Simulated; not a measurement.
The germanium ion Ge28+, 4 electrons, occupied as [He] 2s2 (the NIST ground configuration).

Method: Dirac Kohn-Sham, XLYP, spin-unpolarised, spherical densities, point nucleus; computed with a radial shooting solver on a logarithmic mesh with Libxc functionals.

Energy parts (eV):
| part | energy |
|---|---|
| total | -33976.747 |
| kinetic | 34969.040 |
| electron-nucleus | -70289.421 |
| Hartree | 2065.534 |
| exchange-correlation | -721.900 |

Orbitals (lengths in bohr, moments of r in powers of bohr):
orbital,occ.,eigenvalue (eV),<r^4>,<r^2>,<1/r>,<r>
1s1/2,2,-13028.97,0.00002194,0.002931,32.52,0.04671
2s1/2,2,-3024.113,0.003159,0.04362,7.840,0.1930

The highest occupied level is 2s1/2 at -3024.1 eV. For comparison, the ionisation energy in NIST's Atomic Spectra Database is 3074 eV (semi-empirical). In exact Kohn-Sham theory the highest level is minus the ionisation energy, but local and semilocal functionals leave it too shallow, through self-interaction and a potential that decays too fast; potentials with the right tail come closer.

Run time: the run behind this took 0.03 s (wall time) on one thread of Intel Xeon Platinum 8375C. The host was shared with other jobs, which can slow a run.
